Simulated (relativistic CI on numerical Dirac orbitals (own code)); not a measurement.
**Forbidden transitions in Hs XV**

Computed by Dirac-Coulomb-Breit CI, separate exchange-only KLI orbitals for each configuration, QED by a radiative potential, unscaled Slater integrals (own radial code, finite nucleus).

Configuration list (outside the closed core [Xe] 4f14 5d10): 5f8 6s2 6p6, 5f9 6s2 6p5, 5f9 6s 6p6, 5f7 6s2 6p6 7s, 5f9 6p6 7s. Levels of other configurations are missing.

| λ vac (Å) | Lower | Upper | Type | A (s⁻¹) | E lower (eV) | E upper (eV) |
| --- | --- | --- | --- | --- | --- | --- |
| 2338.1 | 5f9 6s2 6p5 7I_9 [1] | 5f9 6s2 6p5 7I_9 [18] | M1 | 1.21e+03 | 0.0000 | 5.3029 |
| 2912.7 | 5f9 6s2 6p5 5H_7 [4] | 5f9 6s2 6p5 7F_6 [26] | M1 | 2.19e+02 | 1.8980 | 6.1546 |
| 3036.2 | 5f9 6s2 6p5 5I_8 [2] | 5f9 6s2 6p5 7H_7 [24] | M1 | 9.01e+02 | 1.7507 | 5.8342 |
| 3048.8 | 5f9 6s2 6p5 7I_9 [1] | 5f9 6s2 6p5 7I_8 [11] | M1 | 1.37e+03 | 0.0000 | 4.0667 |
| 3226.5 | 5f9 6s2 6p5 5G_6 [3] | 5f9 6s2 6p5 3G_5 [23] | M1 | 4.54e+01 | 1.7884 | 5.6311 |
| 3317.3 | 5f9 6s2 6p5 5G_6 [3] | 5f9 6s2 6p5 5G_5 [21] | M1 | 8.94e+02 | 1.7884 | 5.5259 |
| 3412.4 | 5f9 6s2 6p5 5G_6 [5] | 5f9 6s2 6p5 7F_6 [26] | M1 | 3.01e+02 | 2.5213 | 6.1546 |
| 3427.2 | 5f9 6s2 6p5 5F_5 [6] | 5f9 6s2 6p5 7F_6 [26] | M1 | 1.11e+02 | 2.5369 | 6.1546 |
| 3428.7 | 5f9 6s2 6p5 5H_7 [4] | 5f9 6s2 6p5 7G_6 [20] | M1 | 7.06e+02 | 1.8980 | 5.5141 |
| 3490.4 | 5f9 6s2 6p5 5I_8 [2] | 5f9 6s2 6p5 7I_9 [18] | M1 | 3.17e+01 | 1.7507 | 5.3029 |
| 3494.0 | 5f9 6s2 6p5 5I_8 [2] | 5f9 6s2 6p5 7G_7 [17] | M1 | 1.11e+02 | 1.7507 | 5.2992 |
| 3531.5 | 5f9 6s2 6p5 5G_6 [3] | 5f9 6s2 6p5 7G_7 [17] | M1 | 9.94e+01 | 1.7884 | 5.2992 |
| 3645.3 | 5f9 6s2 6p5 5H_7 [4] | 5f9 6s2 6p5 7G_7 [17] | M1 | 2.90e+02 | 1.8980 | 5.2992 |
| 3986.9 | 5f9 6s2 6p5 5G_6 [5] | 5f9 6s2 6p5 3G_5 [23] | M1 | 1.29e+02 | 2.5213 | 5.6311 |
| 4126.5 | 5f9 6s2 6p5 5G_6 [5] | 5f9 6s2 6p5 5G_5 [21] | M1 | 4.56e+01 | 2.5213 | 5.5259 |
| 4164.5 | 5f9 6s2 6p5 5F_5 [6] | 5f9 6s2 6p5 7G_6 [20] | M1 | 1.29e+02 | 2.5369 | 5.5141 |
| 4463.2 | 5f9 6s2 6p5 5G_6 [5] | 5f9 6s2 6p5 7G_7 [17] | M1 | 5.88e+01 | 2.5213 | 5.2992 |
| 5717.1 | 5f9 6s2 6p5 5H_7 [4] | 5f9 6s2 6p5 7I_8 [11] | M1 | 2.95e+01 | 1.8980 | 4.0667 |
| 7014.7 | 5f9 6s2 6p5 7I_8 [11] | 5f9 6s2 6p5 7H_7 [24] | M1 | 3.31e+01 | 4.0667 | 5.8342 |
| 7180.6 | 5f9 6s2 6p5 3F_4 [9] | 5f9 6s2 6p5 5G_5 [21] | M1 | 3.17e+01 | 3.7992 | 5.5259 |

Terms are leading LS components. Brackets give the number of a level in order of energy, since labels repeat. The list gives strong lines, with weight on those to low levels, among the lowest 200 of 2909 levels, so that lines to higher ones, which can be the strongest, are missing. Levels whose partners in the same complex of configurations lie outside the list can be far off, and so can their lines. Rates are taken at the computed energies, electric ones in the length gauge.

At this charge energies of transitions that change n are usually good to better than 1 %, and those within a shell (Δn = 0) to a few per cent. Terms inside the open d or f shell come out 10 to 20 % too wide with unscaled integrals. Levels and lines within the n = 5 or 6 shells can be off by up to 10 % or somewhat more, and those that change n by about 2 %, since core polarisation is missing. The computed lowest level isn't the tabulated ground level, which NIST ASD gives as 5f8 7F6.

Problem. From the table, what is the radiative lifetime of 5f9 6s2 6p5 7G_7?

Solution. The listed rates from this level add up to about 5.59e+02 s⁻¹, 98 % of its decay; with all channels τ = 1.76e-03 s.

LS names give the leading component of a level, which can be under half, so a name can repeat, a term be missing and a line seem to break the LS rules.

Run time: the calculation behind this took 2.9 s (wall time) on one thread (processor not recorded).
